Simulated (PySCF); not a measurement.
C3H6O2Si, SMILES C=C1OC([SiH3])O1. Heavy atoms are numbered as in [CH2:1]=[C:2]1[O:3][CH:4]([SiH3:5])[O:6]1. Hydrogens are named by the atom that carries them.

Geometry optimised at PBE0-D3(BJ)/def2-SVP. The structure was generated by enumeration, and PubChem lists no compound with its InChIKey, so it may never have been made.

These are PBE/def2-TZVP run with PySCF values and carry that method's errors.

ESP charges are fitted to the potential on shells at 1.4 to 2.0 van der Waals radii. Atomic charges (e), one atom of each kind:

```csv
atom,meta-Löwdin,Löwdin,ESP fit,Mulliken,IAO
C1 (CH2),-0.44,-0.28,-0.96,-0.38,-0.49
C2,0.38,-0.44,0.63,0.25,(withheld)
O3,-0.33,0.27,-0.33,-0.25,(withheld)
C4 (CH),0.09,-0.46,0.23,0.14,(withheld)
Si5 (SiH3),0.41,0.29,0.12,0.13,(withheld)
H on C1,0.15,0.14,0.31,0.13,0.17
H on C4,0.12,0.13,0.09,0.11,0.15
H on Si5,-0.07,-0.02,-0.02,-0.01,-0.10
```

Question: Fill in the missing entries. (The exact figures need the calculation; the answer reports its results.)

Answer: 
- C2, IAO: 0.38
- O3, IAO: -0.34
- C4 (CH), IAO: 0.03
- Si5 (SiH3), IAO: 0.55

Computed Mayer and Wiberg (Löwdin basis) orders of the bonds:
```csv
bond,Mayer,Wiberg
C1–C2,1.76,2.09
C2–O3,1.11,1.53
O3–C4,0.97,1.37
C4–Si5,0.95,1.10
C2–O6,1.11,1.53
C4–O6,0.97,1.37
```
